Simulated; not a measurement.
`BN([SiH2]C)[SiH](C)C` + `BB` → `BB[SiH2]C` + `BN[SiH](C)C`  (formal exchange of groups at the Si–N bond)

Program: an electronic-structure code. Geometries: PBE0-D4/def2-TZVP. ΔE: electronic, gas phase. CBS: MP2 limit from def2 TZ/QZ plus the TZ coupled-cluster correction, frozen cores. One conformer a species, not always the lowest.

```
               species  CCSD(T)/CBS(def2) energy (Eh)
`BN([SiH2]C)[SiH](C)C`                     -780.36303
                  `BB`                      -51.92346
           `BB[SiH2]C`                     -381.47767
         `BN[SiH](C)C`                     -450.78732
```

(1) Work out ΔE.

Largest T1 diagnostic among the species: 0.013.

## Answers

(1) ΔE = (-381.47767) + (-450.78732) − (-780.36303) − (-51.92346) = 0.02150 Eh = +13.5 kcal/mol.

Leaving LDA and LC-ωPBE aside and taking each functional with its dispersion term where it has one, the values, not all of them listed here, spread over 7.3 kcal/mol, from PBE-D4 to BHLYP-D4. LDA lies +1.6 kcal/mol from PBE without D4. From r2SCAN to r2SCAN0 (25 % exact exchange), in def2-TZVPP and without D4, ΔE moves by +1.2 kcal/mol.

Wall-clock times of runs on species here: CCSD(T)/def2-TZVPP single point (4 runs), 2.3 s to 12 min each. They ran on 2 to 4 threads of various AMD EPYC and Arm Neoverse processors, plus one NVIDIA H100 GPU for one of the runs. Shared hosts and GPUs; development build.
